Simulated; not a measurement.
Values are calculated unless marked as measured or tabulated.
Fractional charge and spin in the 6p shell of berkelium: the spin-up occupation runs from 2 to 3 and the spin-down occupation from 2 to 3; the fullest corner is Bk2+, [Hg] 5f(up 4.5, down 4.5) 6p(up 3, down 3). Code: a radial shooting solver on a logarithmic mesh with Libxc functionals. Model: scalar-relativistic Kohn-Sham, LDA (Slater exchange, Perdew-Wang correlation), spin-polarised, spherical densities, point nucleus. Energy (eV) minus the two flat planes that join the four corners (they meet along the diagonal where the two added fractions sum to one electron); zero is where a piecewise linear energy would lie.

down \ up       2     2.5       3
2           0.000  -1.549   0.000
2.5        -1.549   0.157  -1.464
3           0.000  -1.464   0.000

Corners above the fullest one (they belong to Bk3+ and the next ion): (up 3, down 2) 43.855 eV, (up 2, down 3) 43.855 eV, (up 2, down 2) 100.40 eV. With half an added electron in each spin the energy lies 0.157 eV from the planes, and with half an added electron in spin up alone -1.549 eV. The planes are only a guide here: the flat-plane condition holds for ground states with one frontier orbital, while this shell lies below other occupied shells, so the corners above the fullest one are inner-hole states and not the ground states of those ions.

Timing: 6 timed runs behind this needed 0.28 to 0.29 s of wall time each (median 0.29 s), on one thread (processor not recorded).
